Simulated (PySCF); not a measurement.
**Adiabatic ionisation energy: calculation against experiment**

These are calculated values, ωB97X-D3(BJ)/ma-def2-TZVP in PySCF (grid level 2) at geometries from PBE0-D3(BJ)/def2-SVP. ωB97X-D3(BJ) is ωB97X-V with D3(BJ) in place of VV10. Zero-point energies come from unscaled PBE0-D3(BJ)/def2-SVP harmonic frequencies.

```
                                  molecule  computed / eV  measured / eV  difference
                          C/C=C/CC (C5H10)           8.78           9.04       -0.26
            2,3-pentadiene, CC=C=CC (C5H8)           8.63           9.13       -0.50
     trisilane, [SiH3][SiH2][SiH3] (H8Si3)           9.22           9.20        0.02
1,3-difluorobenzene, Fc1cccc(F)c1 (C6H4F2)           9.19           9.33       -0.14
         N-methylmethanimine, C=NC (C2H5N)           9.03           9.35       -0.32
                   oxetane, C1COC1 (C3H6O)           9.55           9.65       -0.10
                          CC(C)C=O (C4H8O)           9.63           9.71       -0.08
  fluorochloroethylene, C=C(F)Cl (C2H2ClF)           9.84           9.97       -0.13
                                 CF (CH3F)          12.39          12.50       -0.11
```

Measured values: NIST Chemistry WebBook, evaluated or the median of agreeing entries. Mean signed difference -0.18 eV, mean absolute 0.19 eV, over these rows.

2,3-pentadiene: the gap is larger than usual, and may come from another state, site, conformer or species, from an onset or band maximum that doesn't mark the energy named, from the functional or basis, or from an outlying measurement.

**Question.** What do calculation and experiment give for hydrogen iodide, `I` (HI)?

**Answer.** Computed 10.65 eV, measured 10.39 eV.

Run times: 10 timed runs behind this (inputs of 2 to 15 atoms) took 12 s to 26 min of wall time each (median 5.9 min), on one thread of various AMD EPYC, Arm Neoverse and Intel Xeon processors. The hosts were shared, so the times are rough.
